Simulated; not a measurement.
Cost and result for the atomization energy of CH9NSSi2, SMILES `NC[SiH]([SiH3])S` (14 atoms, 13 bonds).

```tsv
atom	x (Å)	y (Å)	z (Å)
N1	0.3672	0.9376	2.2562
C2	0.5966	-0.0608	1.2260
Si3	0.0534	0.6032	-0.4509
Si4	0.2068	-1.0263	-2.1234
S5	-1.9785	1.3111	-0.3471
H6	-0.6048	1.2221	2.2670
H7	0.5946	0.5820	3.1759
H8	1.6716	-0.2642	1.1464
H9	0.1087	-1.0351	1.3983
H10	0.8255	1.8238	-0.7997
H11	-0.7988	-2.0928	-1.8564
H12	-0.0771	-0.4278	-3.4538
H13	1.5563	-1.6558	-2.1540
H14	-2.5214	0.0830	-0.2847
```

The species carries charge 0 and has multiplicity 1. The geometry is a stationary point of PBE0-D4/def2-TZVP. It is one conformer, not always the lowest. Program: an electronic-structure code. All runs use 2 threads of an AMD EPYC 7R13 on a shared host and a share of an NVIDIA H100 80 GB. Times are those of one run each, without the atoms' runs, and a repeat can differ threefold. Electronic energies, without spin–orbit coupling; frozen cores. CCSD(T)/CBS adds CCSD(T) − MP2 in def2-TZVPP to the MP2 limit, and its time is that of the two runs behind it. T1 = 0.011. B3LYP takes the VWN-RPA correlation (the form of Gaussian; ORCA's B3LYP/G).

CCSD(T)/CBS is a level of theory with its own doubt, some kJ/mol a heavy atom from the limit and from the frozen cores, so smaller differences don't rank the functionals.

```tsv
level	functions	wall time	atomization (kcal/mol)	difference from CCSD(T)/CBS	per bond
PBE0-D4/def2-TZVPP	314	3 s	1082.2	-3.9	-0.3
PBE-D4/def2-TZVPP (with forces)	314	3.2 s	1093.7	7.6	0.6
r2SCAN-D4/def2-TZVPP (with forces)	314	3.7 s	1084.2	-1.9	-0.1
B2PLYP/def2-TZVPP	314	4 s	1068.4	-17.7	-1.4
B3LYP-D4/def2-TZVPP (with forces)	314	4.2 s	1085.9	-0.2	0.0
ωB97X-V/def2-TZVPP	314	5 s	1094.3	8.2	0.6
MP2/def2-QZVPP	594	6.5 s	1074.2	-11.9	-0.9
ωB97M-V/def2-TZVPP (with forces)	314	7 s	1089.5	3.4	0.3
CCSD(T)/def2-TZVPP	314	7 s	1054.5	-31.6	-2.4
CCSD(T)/CBS(def2)	–	14 s	1086.1	0.0	0.0
```

In def2-TZVPP, CCSD(T) changes the Hartree–Fock value by +270.3 kcal/mol (the triples alone add +14.0 kcal/mol) and MP2 changes it by +271.3 kcal/mol; breaking electron pairs costs correlation energy, which Hartree–Fock lacks. The D4 term adds +13.6 kcal/mol with B3LYP and +7.3 kcal/mol with PBE0; it sums over pairs of atoms, weighted by their polarisabilities, and B3LYP, whose exchange is more repulsive, gets the larger term. From PBE to PBE0 (25 % exact exchange), in def2-TZVPP and without D4, the atomization energy moves by −10.3 kcal/mol: exact exchange takes away binding that semilocal exchange gives to molecules.
